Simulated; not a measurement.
Results of a calculation; reference values are marked as such.
Db4+, configuration [Rn] 5f14 6d1. Code: a radial shooting solver on a logarithmic mesh with Libxc functionals. Model: Dirac Kohn-Sham, HCTH/407, spin-unpolarised, spherical densities, point nucleus; open shells fill j = l - 1/2 first.

Unscreened Slater integrals over Kohn-Sham orbitals (hartree). Large and small components are both included. Empty in this configuration: 7s1/2.

| integral | value |
|---|---|
| F0(6d3/2,6d3/2) | 0.47370 |
| F2(6d3/2,6d3/2) | 0.25570 |
| F0(6d3/2,5f7/2) | 0.58225 |
| F2(6d3/2,5f7/2) | 0.18838 |
| G3(6d3/2,5f7/2) | 0.071272 |
| G5(6d3/2,5f7/2) | 0.055314 |
| F0(6d3/2,5f5/2) | 0.58437 |
| F2(6d3/2,5f5/2) | 0.18387 |
| G1(6d3/2,5f5/2) | 0.080555 |
| G3(6d3/2,5f5/2) | 0.066502 |
| F0(6d3/2,6p3/2) | 0.53077 |
| F2(6d3/2,6p3/2) | 0.27185 |
| G1(6d3/2,6p3/2) | 0.32353 |
| G3(6d3/2,6p3/2) | 0.20325 |
| F0(6d3/2,7s1/2) | 0.39540 |
| G2(6d3/2,7s1/2) | 0.13576 |
| F0(5f7/2,5f7/2) | 1.0062 |
| F2(5f7/2,5f7/2) | 0.50494 |
| F4(5f7/2,5f7/2) | 0.33255 |
| F6(5f7/2,5f7/2) | 0.24539 |
| F0(5f7/2,5f5/2) | 1.0195 |
| F2(5f7/2,5f5/2) | 0.51161 |
| F4(5f7/2,5f5/2) | 0.33708 |
| G2(5f7/2,5f5/2) | 0.51046 |
| G4(5f7/2,5f5/2) | 0.33646 |
| G6(5f7/2,5f5/2) | 0.24837 |
| F0(5f7/2,6p3/2) | 0.72692 |
| F2(5f7/2,6p3/2) | 0.29650 |
| G2(5f7/2,6p3/2) | 0.15997 |
| G4(5f7/2,6p3/2) | 0.12340 |
| F0(5f7/2,7s1/2) | 0.44703 |
| G3(5f7/2,7s1/2) | 0.025775 |
| F0(5f5/2,5f5/2) | 1.0334 |
| F2(5f5/2,5f5/2) | 0.51903 |
| F4(5f5/2,5f5/2) | 0.34225 |
| F0(5f5/2,6p3/2) | 0.73114 |
| F2(5f5/2,6p3/2) | 0.29202 |
| G2(5f5/2,6p3/2) | 0.15061 |
| G4(5f5/2,6p3/2) | 0.11729 |
| F0(5f5/2,7s1/2) | 0.44818 |
| G3(5f5/2,7s1/2) | 0.024752 |
| F0(6p3/2,6p3/2) | 0.62360 |
| F2(6p3/2,6p3/2) | 0.34317 |
| F0(6p3/2,7s1/2) | 0.42097 |
| G1(6p3/2,7s1/2) | 0.064708 |
| F0(7s1/2,7s1/2) | 0.35559 |

Cost: the calculation behind this needed 0.29 s on one thread (processor not recorded).
